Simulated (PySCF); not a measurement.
## A fit for the 33S shielding

GIAO PBE0/pcSseg-1 on GFN2-xTB geometries (PySCF 2.14, gas phase, non-relativistic):

```csv
SMILES,IAO charge (e) of S,σ(S) (ppm)
C#C[SiH2]S[Si@H](C)CC,-0.453,803.6
C#C[SiH2]S[Si@@H](C)CO[SiH3],-0.441,785.1
C#C[SiH2]S[Si@H](C)CC(=O)O,-0.435,749.7
C#C[SiH2]S[Si@@H](C)CC=O,-0.445,776.1
C#C[SiH2]S[SiH](C)C,-0.439,748.1
C#C[SiH2]S[Si@H](C)CC=C,-0.443,764.3
```

Problem. Fit σ(S) as a line in the IAO charge of S. How well does it hold?

Solution. σ = -576.5 − 3044.3 x, with x in e; correlation -0.87, rms deviation 9.8 ppm, largest 19.0 ppm at `C#C[SiH2]S[Si@@H](C)CO[SiH3]`. A charge says how many electrons sit at the atom, not how easily they circulate, so such a line holds only within like compounds.

Problem. A further member, `C#C[SiH2]S[Si@H](C)CCC`, has x = -0.453. What does the line predict, and what does the calculation give?

Solution. The line gives 802.6 ppm; the calculation 789.4 ppm, a difference of -13.2 ppm, within the usual scatter of the fit.

Time and hardware: 7 timed runs behind this (PBE0/pcSseg-1 NMR shielding; inputs of 17 to 23 atoms) took 59 s to 2 min of wall time each (median 95 s), on one thread of Arm Neoverse N1. The hosts were shared, so the times are rough.
